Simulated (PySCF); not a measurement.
## Rn²⁺ (radon, charge +2) across methods

[Xe] 4f14 5d10 6s1 6p5, high-spin 3P determinant (an excited configuration). Calculation: PySCF 2.14, in aug-cc-pwCVTZ-PP with ECP60MDF (8s7p6d4f1g, 96 functions); a scalar-relativistic core potential.

```json
{"method": "BLYP", "E (hartree)": "-286.9431", "mean ε 6s α (eV)": "-41.800", "mean ε 6p α (eV)": "-26.162", "mean ε 6p β (eV)": "-24.893", "Σ⟨r²⟩ (bohr²)": "51.06", "⟨S²⟩": "2.002"}
{"method": "BHandHLYP", "E (hartree)": "-286.8582", "mean ε 6s α (eV)": "-46.667", "mean ε 6p α (eV)": "-29.059", "mean ε 6p β (eV)": "-26.669", "Σ⟨r²⟩ (bohr²)": "51.19", "⟨S²⟩": "2.005"}
{"method": "PBE", "E (hartree)": "-286.9884", "mean ε 6s α (eV)": "-42.079", "mean ε 6p α (eV)": "-26.425", "mean ε 6p β (eV)": "-24.996", "Σ⟨r²⟩ (bohr²)": "50.91", "⟨S²⟩": "2.003"}
{"method": "PBE0", "E (hartree)": "-286.9685", "mean ε 6s α (eV)": "-44.526", "mean ε 6p α (eV)": "-27.880", "mean ε 6p β (eV)": "-25.904", "Σ⟨r²⟩ (bohr²)": "50.95", "⟨S²⟩": "2.004"}
{"method": "r2SCAN", "E (hartree)": "-287.0865", "mean ε 6s α (eV)": "-43.080", "mean ε 6p α (eV)": "-26.965", "mean ε 6p β (eV)": "-25.105", "Σ⟨r²⟩ (bohr²)": "50.90", "⟨S²⟩": "2.008"}
{"method": "UHF", "E (hartree)": "-285.84606", "mean ε 6s α (eV)": "-50.728", "mean ε 6p α (eV)": "-31.317", "mean ε 6p β (eV)": "-27.337", "Σ⟨r²⟩ (bohr²)": "51.62", "⟨S²⟩": "2.013"}
{"method": "B97-3", "E (hartree)": "-287.0096", "mean ε 6s α (eV)": "-44.631", "mean ε 6p α (eV)": "-27.868", "mean ε 6p β (eV)": "-25.840", "Σ⟨r²⟩ (bohr²)": "50.92", "⟨S²⟩": "2.005"}
{"method": "TPSSh", "E (hartree)": "-286.8844", "mean ε 6s α (eV)": "-43.187", "mean ε 6p α (eV)": "-27.105", "mean ε 6p β (eV)": "-25.376", "Σ⟨r²⟩ (bohr²)": "50.94", "⟨S²⟩": "2.004"}
```

(1) Estimate the same row for LDA.

Energies and moments cover only the electrons outside the core potential. Spin-orbit coupling, absent here, splits the open shell strongly.

Results:

(1) E (hartree) = -286.6167; mean ε 6s α (eV) = -42.329; mean ε 6p α (eV) = -26.548; mean ε 6p β (eV) = -25.259; Σ⟨r²⟩ (bohr²) = 50.93; ⟨S²⟩ = 2.002.
